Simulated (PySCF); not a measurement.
PdCpH(PH3), C5H9PPd (singlet state).
SMILES: `[H][Pd+]1234(<-[PH3])<-[cH]5[cH]->1[cH]->2[cH-]->3[cH]->45`

Method used: TDDFT CAM-B3LYP/def2-SVPD, vertical, gas phase, core orbitals frozen in the response, def2 core potentials past Kr in PySCF 2.14.0, density-fitted response routines. Geometry: PBE0-D3(BJ)/def2-SVP; no solvent, vibrations or thermal averaging. Spin–orbit coupling is left out.

Broadening: Gaussians 0.4 eV wide at half height, area fixed by f = 4.319×10⁻⁹ ∫ε dν̃. The width is an assumption, not a result. The curve ends short of the highest state used, and states not computed would add to its high-energy end.

```json
{"λ (nm)": "229.1", "ε (L mol⁻¹ cm⁻¹)": "26066"}
{"λ (nm)": "235.0", "ε (L mol⁻¹ cm⁻¹)": "10369"}
{"λ (nm)": "240.9", "ε (L mol⁻¹ cm⁻¹)": "3058"}
{"λ (nm)": "246.8", "ε (L mol⁻¹ cm⁻¹)": "1568"}
{"λ (nm)": "252.7", "ε (L mol⁻¹ cm⁻¹)": "2402"}
{"λ (nm)": "258.6", "ε (L mol⁻¹ cm⁻¹)": "4103"}
{"λ (nm)": "264.5", "ε (L mol⁻¹ cm⁻¹)": "5019"}
{"λ (nm)": "270.4", "ε (L mol⁻¹ cm⁻¹)": "4269"}
{"λ (nm)": "276.3", "ε (L mol⁻¹ cm⁻¹)": "2636"}
{"λ (nm)": "282.2", "ε (L mol⁻¹ cm⁻¹)": "1316"}
{"λ (nm)": "288.1", "ε (L mol⁻¹ cm⁻¹)": "779"}
{"λ (nm)": "294.0", "ε (L mol⁻¹ cm⁻¹)": "867"}
{"λ (nm)": "300.0", "ε (L mol⁻¹ cm⁻¹)": "1227"}
{"λ (nm)": "305.9", "ε (L mol⁻¹ cm⁻¹)": "1501"}
{"λ (nm)": "311.8", "ε (L mol⁻¹ cm⁻¹)": "1503"}
{"λ (nm)": "317.7", "ε (L mol⁻¹ cm⁻¹)": "1244"}
{"λ (nm)": "323.6", "ε (L mol⁻¹ cm⁻¹)": "868"}
{"λ (nm)": "329.5", "ε (L mol⁻¹ cm⁻¹)": "519"}
{"λ (nm)": "335.4", "ε (L mol⁻¹ cm⁻¹)": "271"}
{"λ (nm)": "341.3", "ε (L mol⁻¹ cm⁻¹)": "125"}
{"λ (nm)": "347.2", "ε (L mol⁻¹ cm⁻¹)": "52"}
{"λ (nm)": "353.1", "ε (L mol⁻¹ cm⁻¹)": "20"}
{"λ (nm)": "359.0", "ε (L mol⁻¹ cm⁻¹)": "7"}
{"λ (nm)": "365.0", "ε (L mol⁻¹ cm⁻¹)": "2"}
{"λ (nm)": "370.9", "ε (L mol⁻¹ cm⁻¹)": "1"}
{"λ (nm)": "376.8", "ε (L mol⁻¹ cm⁻¹)": "0"}
{"λ (nm)": "382.7", "ε (L mol⁻¹ cm⁻¹)": "0"}
{"λ (nm)": "388.6", "ε (L mol⁻¹ cm⁻¹)": "0"}
{"λ (nm)": "394.5", "ε (L mol⁻¹ cm⁻¹)": "0"}
{"λ (nm)": "400.4", "ε (L mol⁻¹ cm⁻¹)": "0"}
{"λ (nm)": "406.3", "ε (L mol⁻¹ cm⁻¹)": "0"}
{"λ (nm)": "412.2", "ε (L mol⁻¹ cm⁻¹)": "0"}
{"λ (nm)": "418.1", "ε (L mol⁻¹ cm⁻¹)": "1"}
{"λ (nm)": "424.0", "ε (L mol⁻¹ cm⁻¹)": "1"}
{"λ (nm)": "429.9", "ε (L mol⁻¹ cm⁻¹)": "1"}
{"λ (nm)": "435.9", "ε (L mol⁻¹ cm⁻¹)": "1"}
{"λ (nm)": "441.8", "ε (L mol⁻¹ cm⁻¹)": "1"}
{"λ (nm)": "447.7", "ε (L mol⁻¹ cm⁻¹)": "1"}
{"λ (nm)": "453.6", "ε (L mol⁻¹ cm⁻¹)": "1"}
{"λ (nm)": "459.5", "ε (L mol⁻¹ cm⁻¹)": "0"}
{"λ (nm)": "465.4", "ε (L mol⁻¹ cm⁻¹)": "0"}
{"λ (nm)": "471.3", "ε (L mol⁻¹ cm⁻¹)": "0"}
{"λ (nm)": "477.2", "ε (L mol⁻¹ cm⁻¹)": "0"}
{"λ (nm)": "483.1", "ε (L mol⁻¹ cm⁻¹)": "0"}
{"λ (nm)": "489.0", "ε (L mol⁻¹ cm⁻¹)": "0"}
{"λ (nm)": "494.9", "ε (L mol⁻¹ cm⁻¹)": "0"}
{"λ (nm)": "500.8", "ε (L mol⁻¹ cm⁻¹)": "0"}
{"λ (nm)": "506.8", "ε (L mol⁻¹ cm⁻¹)": "0"}
{"λ (nm)": "512.7", "ε (L mol⁻¹ cm⁻¹)": "0"}
{"λ (nm)": "518.6", "ε (L mol⁻¹ cm⁻¹)": "0"}
{"λ (nm)": "524.5", "ε (L mol⁻¹ cm⁻¹)": "0"}
{"λ (nm)": "530.4", "ε (L mol⁻¹ cm⁻¹)": "0"}
{"λ (nm)": "536.3", "ε (L mol⁻¹ cm⁻¹)": "0"}
{"λ (nm)": "542.2", "ε (L mol⁻¹ cm⁻¹)": "0"}
{"λ (nm)": "548.1", "ε (L mol⁻¹ cm⁻¹)": "0"}
{"λ (nm)": "554.0", "ε (L mol⁻¹ cm⁻¹)": "0"}
```

Question: Locate the maxima and give the states behind the curve.

Answer: 309 nm (4.01 eV), ε about 1500, made up of S2 (100%); 265 nm (4.68 eV), ε about 5000, made up of S4 (99%) (ε in L mol⁻¹ cm⁻¹; maxima over ε = 5, shares over 10%). At its high-energy end, 5.41 eV, the curve is still rising (ε about 26000, from S7). The states used: S1 2.84 eV (f 0.0000); S2 4.01 eV (f 0.023); S3 4.58 eV (f 0.0002); S4 4.68 eV (f 0.074); S5 5.09 eV (f 0.0005); S6 5.15 eV (f 0.012); S7 5.55 eV (f 0.535); S8 5.79 eV (f 0.0001); S9 5.87 eV (f 0.0008); S10 6.01 eV (f 0.013).

Question: On this curve, what absorbance would a 10⁻⁴ mol/L sample give at 266 nm over a 1 cm path?

Answer: 266 nm is 4.661 eV, where ε is about 5000 L mol⁻¹ cm⁻¹, so A = ε c l ≈ 0.5 (Beer–Lambert, with the gas-phase spectrum and the assumed width).

Question: What would ε be at 4.68 eV, the highest of these maxima, with half the width (0.2 eV)?

Answer: About 9990 L mol⁻¹ cm⁻¹ against 5020, a factor of about 1.99; a lone state at its own centre would give exactly 2.

Question: Does any computed singlet lie in the visible range?

Answer: S1 lies in the visible range (380 to 750 nm), at 437 nm, dark in the vertical dipole picture (f under 0.0005); light of that wavelength is violet to blue, and its complementary colour is yellow-green to yellow; a Tamm–Dancoff triplet lies at 501 nm, without intensity as long as spin–orbit coupling is left out.

All these states lie below the vertical ionisation energy of 7.21 eV (ΔSCF).

Timing: the TDDFT CAM-B3LYP/def2-SVPD run behind this (16 atoms in its input) took 7.6 min of wall time on one thread of Intel Xeon at 2.5 GHz, with a peak memory of 1.4 GiB. The host was shared with other jobs, which can slow a run.
